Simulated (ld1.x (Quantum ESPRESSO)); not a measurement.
**Debugging a pseudopotential input (Th (Z = 90), ld1.x (Quantum ESPRESSO) 7.5)**

Command:

```bash
ld1.x < Th.in > Th.out
```

Input:

```
&input
   title='Th', zed=90., rel=1, dft='PZ', iswitch=3, latt=1,
   config='[Rn] 5f0 6d2.5 7s1.5 7p0',
   nld=4, rlderiv=3.70, eminld=-4.0, emaxld=5.0, deld=0.02
 /
 &inputp
   pseudotype=1, tm=.true., lloc=1,
   nlcc=.true., new_core_ps=.true.,
   file_pseudopw='Th.pp', file_wfcaegen='ae.wfc', file_wfcncgen='nc.wfc'
 /
4
7S  1  0   1.50   0.00  3.40  3.40  0.0
6D  3  2   2.50   0.00  2.35  2.35  0.0
5F  4  3   0.00   0.00  1.55  1.55  0.0
6P  2  1   6.00   0.00  2.05  2.05  0.0
 &test
   configts(1)='5f0 6p6 6d2.5 7s1.5 7p0'
 /
```

This is an input that runs to its end, with one change: Latter correction switched on.

Problem. How does the run end?

Solution. The program runs through. The occupied levels of the test differ from the all-electron ones by at most 0.00001 Ry (unchanged input: 0.00001 Ry). All-electron levels move: 6p -1.752 Ry (was -1.691), 6d -0.271 Ry (was -0.215), 7s -0.381 Ry (was -0.323).

```
       Warning: n=3, l=1 expected 1 nodes, found 0
       Setting wfc to zero for this iteration
       (This warning will only be printed once per wavefunction)

     Computing logarithmic derivative in   3.69308
     Computing the partial wave expansion
     R is outside the sphere for l=    0 j= 0.00
       no projector for channel:   1
     R is outside the sphere for l=    2 j= 0.00
     R is outside the sphere for l=    3 j= 0.00

     ---------------------- Testing the pseudopotential ----------------------

     Th
     scalar relativistic calculation

     atomic number is 90.00   valence charge is 10.00
     dft =PZ   lsd =0 sic =0 latt =1  beta=0.20 tr2=1.0E-14
     mesh =1289 r(mesh) =  99.50325 xmin = -7.00 dx = 0.01250

     n l     nl             e AE (Ry)        e PS (Ry)    De AE-PS (Ry)
     4 3     5F   1( 0.00)       -0.32029       -0.32027       -0.00002
     2 1     6P   1( 6.00)       -1.75234       -1.75235        0.00001
     3 2     6D   1( 2.50)       -0.27099       -0.27098       -0.00000
     1 0     7S   1( 1.50)       -0.38148       -0.38148        0.00000
     3 1     7P   1( 0.00)       -0.19342       -0.19342        0.00000

     eps = 4.6E-15  iter = 16

     Etot =  -52868.545074 Ry,  -26434.272537 Ha, -719313.200130 eV
     Etotps =   -89.739687 Ry,     -44.869843 Ha,   -1220.970642 eV

     Ekin =      13.476060 Ry,       6.738030 Ha,     183.351138 eV
     Encl =     -86.992971 Ry,     -43.496486 Ha,   -1183.599672 eV
     Ehrt =      35.699234 Ry,      17.849617 Ha,     485.712816 eV
     Ecxc =     -52.314244 Ry,     -26.157122 Ha,    -711.771551 eV
     (Ecc =     -43.532063 Ry,     -21.766031 Ha,    -592.283886 eV)
     Epseu=       0.392235 Ry,       0.196117 Ha,       5.336627 eV

     ---------------------- End of pseudopotential test ----------------------
```

Of two timed runs behind this, the shorter needed 0.56 s of wall time and the longer 5.1 s, on one thread (processor not recorded).
